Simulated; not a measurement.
Results of a calculation; reference values are marked as such.
Correlation energies from several functionals, in hartree. Species: No2+ [Rn] 5f14; Rh12+ [Ar] 3d10 4s2 4p3; Lr3+ [Rn] 5f14. Level of theory: non-relativistic Kohn-Sham, exchange-only LDA, spin-polarised, spherical densities, point nucleus (a radial shooting solver on a logarithmic mesh with Libxc functionals). Every spin shell is full or empty, so the densities are truly spherical. Functionals are evaluated on that one density, not self-consistently.

| functional | No2+ | Rh12+ | Lr3+ |
|---|---|---|---|
| PW92 | -10.910 | -3.4186 | -10.977 |
| Wigner | -5.4569 | -1.7310 | -5.4639 |
| Chachiyo | -10.801 | -3.3754 | -10.869 |
| PBEsol | -7.3195 | -1.9982 | -7.3594 |
| AM05 | -10.338 | -3.1712 | -10.405 |
| SCAN | -6.6436 | -1.7496 | -6.6775 |
| r2SCAN | -6.6476 | -1.7649 | -6.6788 |
| B95 | -8.2371 | -2.2284 | -8.2970 |

Run times: 3 timed runs behind this needed 0.18 to 0.36 s of wall time each, on one thread (processor not recorded).
